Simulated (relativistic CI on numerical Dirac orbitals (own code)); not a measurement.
**Cn59+: q coefficients and field-shift factors**

Method of calculation: Dirac-Coulomb-Breit CI, KLI orbitals optimised for each configuration, derivatives by finite differences, unscaled Slater integrals, QED left out (own radial code, finite nucleus).

CI space (outside the closed core [Kr] 4d10): 4f7.

With x = (α/α₀)² − 1 an excitation energy changes as ω = ω₀ + qx; K = 2q/ω₀ is the relative enhancement. Terms are leading LS components, so labels can repeat. The field-shift factor is F = δν/δ⟨r²⟩ for the transition from the lowest level.

Lowest level 4f7 4D°_7/2.

```tsv
Level	ω₀ (cm⁻¹)	q (cm⁻¹)	F (GHz/fm²)
4f7 6P°_7/2	260170	313000	117
4f7 4H°_9/2	322760	298200	117
4f7 4F°_5/2	325621	305300	119
4f7 4K°_17/2	335731	286500	117
4f7 2H°_11/2	364656	298900	121
4f7 2F°_7/2	368052	307700	124
4f7 2I°_13/2	371311	294200	121
4f7 2G°_9/2	389101	300300	123
4f7 4S°_3/2	390551	323500	130
4f7 4I°_15/2	401082	299400	125
4f7 4H°_11/2	427446	305300	128
4f7 4D°_5/2	435999	315500	131
4f7 4H°_13/2	446301	301800	129
```

At this charge energies of transitions that change n are usually good to better than 1 %, and those within a shell (Δn = 0) to a few per cent.

Problem. Which transition from the lowest level has the largest |K|?

Solution. 4f7 6P°_7/2 at 260170 cm⁻¹, K = 2.41.
